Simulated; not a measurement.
The numbers below are computed, except where a source is named.
Sg I, 106 electrons, occupied as [Rn] 5f14 6d4 7s2. Code: a radial shooting solver on a logarithmic mesh with Libxc functionals. Model: scalar-relativistic Kohn-Sham, Slater X-alpha with alpha = 0.738, spin-polarised, spherical densities, finite nucleus; open shells are filled with parallel spins first (spin-orbit coupling, left out, can overturn this in heavy ions); Fermi nuclear charge, rms radius 5.97 fm (estimated from 0.836 A^(1/3) + 0.57 fm). Some entries of the table are withheld. Estimate them.

orbital  occ.  eigenvalue (hartree)  <r> (bohr)
1s down     1             -6090.302     0.01087
1s up       1             -6090.302     0.01087
2s up       1             -1207.995     0.04558
2s down     1             -1207.992     0.04558
2p up       3             -942.2376     0.04464
2p down     3             -942.2349     0.04464
3s up       1             -318.6427      0.1183
3s down     1             -318.6418      0.1183
3p up       3             -247.0597      0.1262
3p down     3             -247.0588      0.1262
3d up       5             -198.2669      0.1158
3d down     5             -198.2651      0.1158
4s up       1             -87.94203      0.2529
4s down     1             -87.93974      0.2529
4p up       3             -64.69586      0.2794
4p down     3             -64.69361      0.2794
4d up       5             -46.10005      0.2883
4d down     5             -46.09744      0.2883
4f up       7             -28.03488      0.2757
4f down     7             -28.03255      0.2757
5s up       1             -21.34349      0.5049
5s down     1             -21.33861      0.5049
5p up       3             -13.71522      0.5782
5p down     3             -13.71076      0.5782
5d up       5              -7.13209      0.6602
5d down     5              -7.12664      0.6598
6s up       1              -3.35089       1.081
6s down     1              -3.31411       1.074
6p up       3                   (1)       1.373
6p down     3                   (2)       1.357
5f up       7              -1.11107      0.8617
5f down     7              -1.09240      0.8535
7s up       1              -0.27368       2.916
7s down     1              -0.18099       3.148
6d up       4              -0.16328       2.292
6d down     0              -0.06178       2.496

Answer. 
(1) 6p up eigenvalue (hartree): -1.50867
(2) 6p down eigenvalue (hartree): -1.43700

Cost: the run behind this took 0.3 s of wall time on one thread (processor not recorded).
